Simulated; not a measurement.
Ru2+, 42 electrons, occupied as [Kr] 4d6 (the NIST ground configuration).

All-electron calculation, scalar-relativistic Kohn-Sham, r2SCAN, spin-polarised, spherical densities, finite nucleus; open shells are filled with parallel spins first (spin-orbit coupling, left out, can overturn this in heavy ions); meta-GGA in the generalised Kohn-Sham scheme; Fermi nuclear charge, rms radius 4.4809 fm. Program: a radial shooting solver on a logarithmic mesh with Libxc functionals.

Energy parts (hartree):
total: -4530.51529
kinetic: 4685.11201
electron-nucleus: -10898.29666
Hartree: 1816.12123
exchange-correlation: -133.45186

Orbitals (lengths in bohr, moments of r in powers of bohr; r(90%) holds 90 % of the orbital's charge):
orbital  occ.  eigenvalue (hartree)      <r^4>     <r^2>  r(90%)
1s down     1             -808.6014  5.921e-06  0.001510  0.0599
1s up       1             -808.6004  5.921e-06  0.001510  0.0599
2s up       1             -117.3795   0.001076   0.02499   0.225
2s down     1             -117.3480   0.001076   0.02499   0.225
2p up       3             -105.1019  0.0007727   0.01970   0.207
2p down     3             -105.0789  0.0007723   0.01969   0.207
3s up       1             -21.48141    0.05263    0.1847   0.592
3s down     1             -21.47302    0.05259    0.1847   0.592
3p up       3             -17.41277    0.05750    0.1882   0.606
3p down     3             -17.40108    0.05740    0.1882   0.606
3d up       5             -10.88829    0.05976    0.1767   0.611
3d down     5             -10.86400    0.05949    0.1766   0.610
4s up       1              -3.67523      2.108     1.184    1.49
4s down     1              -3.54496      2.065     1.171    1.48
4p up       3              -2.54583      3.295     1.449    1.66
4p down     3              -2.40469      3.249     1.435    1.66
4d up       5              -0.94259      13.17     2.680    2.35
4d down     1              -0.79699      15.89     2.861    2.45

The highest occupied level is 4d down at -21.687 eV. Spin moment in Bohr magnetons: 4.

Cost: the run behind this took 0.17 s (wall time) on one thread (processor not recorded).
